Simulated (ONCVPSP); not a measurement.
**Before and after: ONCV potential for At**

ONCVPSP 4.0.1 input, shortened (lines: element, Z, core and valence counts, functional; n l f; lmax; l rc ep ncon nbas qcut; lloc lpopt rc5 dvloc0; l nproj debl; icmod fcfact rcfact), LDA (Perdew-Wang 92), scalar-relativistic:

```
  At 85.00   12    3  -001012      upf
    1    0    2.00
    2    0    2.00
    2    1    6.00
    3    0    2.00
    3    1    6.00
    3    2   10.00
    4    0    2.00
    4    1    6.00
    4    2   10.00
    4    3   14.00
    5    0    2.00
    5    1    6.00
    5    2   10.00
    6    0    2.00
    6    1    5.00
    2
    0    1.70    0.00    4    8    3.10
    1    1.75    0.00    4    8    3.80
    2    1.10    0.00    5    9    9.90
    2    5    1.10    0.00
    0    2    3.10
    1    2    0.50
    2    0    3.20
    3    2.25    1.10
```

Change: s: qcut 3.5; p: qcut 4.3; d: qcut 11.3.

Cutoffs: the cutoffs (Ha) at which the residual kinetic energy of the hardest occupied pseudo-wave falls to 1 and 0.1 mHa per electron; they do not see the model core or the augmentation charge, which bear on the density cutoff. Errors are all-electron minus pseudo energies relative to the spin-unpolarised reference configuration.

**Question.** What does the change do?

**Answer.** The potential gets neither clearly harder nor softer (41 Ha and 114 Ha → 48 Ha and 67 Ha); both files keep a bound ghost (p, s); of the 4 tests that both files solve, the error grows in 0 and shrinks in 2 by more than 15 % and 0.3 meV (median size 20.1 → 15.1 meV); the range in which the s phases agree narrows (upper end at the end of the scan → -0.2).

```csv
quantity,base,changed
"cutoff, loose",41 Ha,48 Ha
"cutoff, tight",114 Ha,67 Ha
loose cutoff by channel,"s 41 Ha, p 35 Ha, d 41 Ha","s 21 Ha, p 36 Ha, d 48 Ha"
bound ghosts,"s, p","p, s"
GHOST(+) flags under 300 eV,none,p at 132.5 eV
"error for 5d10 6s2 6p4, meV [ΔE 10.69 eV]",-5.3,-4.8
"error for 5d10 6s2 6p3, meV [ΔE 29.64 eV]",-15,-12
"error for 5d10 6s2 6p2, meV [ΔE 57.59 eV]",-26,-18
"error for 5d9 6s2 6p6, meV [ΔE 34.71 eV]",-230,-235
s: phases at 1.72 bohr within 0.05 rad from the reference energy up to (Ha; the scan ends near 5),to the end of the scan,-0.2
p: phases at 1.77 bohr within 0.05 rad from the reference energy up to (Ha; the scan ends near 5),3.3,4.1
d: phases at 1.12 bohr within 0.05 rad from the reference energy up to (Ha; the scan ends near 5),to the end of the scan,to the end of the scan
"rms error of d²Exc/dni dnj with the model core, mHa",3.57,3.59
```

 A true bound ghost makes a file unfit for plane-wave use even where its test errors are small: the radial tests pick states by their node count and pass the ghost by.

Cost: two timed runs behind this took 3.9 s of wall time each, on one thread (processor not recorded).
